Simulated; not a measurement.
Results of a calculation; reference values are marked as such.
Question: These are the eigenvalues of the occupied orbitals of an atom or ion with whole-number occupations (eV). Code: a radial shooting solver on a logarithmic mesh with Libxc functionals. Model: Dirac Kohn-Sham, PBE, spin-unpolarised, spherical densities, point nucleus.

1s1/2: -106905.3
2s1/2: -19725.10
2p1/2: -18995.50
2p3/2: -15744.07
3s1/2: -4928.140
3p1/2: -4597.930
3p3/2: -3855.452
3d3/2: -3328.126
3d5/2: -3175.043
4s1/2: -1234.846
4p1/2: -1087.830
4p3/2: -897.6426
4d3/2: -662.1879
4d5/2: -626.9513
4f5/2: -318.4425
4f7/2: -309.5679
5s1/2: -275.6895
5p1/2: -220.4424
5p3/2: -177.7918
5d3/2: -97.4628
5d5/2: -91.2893
6s1/2: -54.2979
6p1/2: -38.8798
6p3/2: -31.9683
7s1/2: -14.6402

Which element is it, and in what charge state? The configuration may be excited. Open shells, if any, are shared by 2j + 1.

Answer: Z = 89, actinium, charge +2: Ac2+ in [Rn] 7s1. The list shows which subshells hold electrons but not how many an open one holds; the 1s level, -3928.7 hartree, gives Z - s = 88.6 by -(Z - s)^2/2, which with screening and relativity narrows Z to a few neighbours, and the depths of the outer levels then fix element, charge and occupations together.

Run time: the run behind this took 0.27 s (wall time) on one thread (processor not recorded).
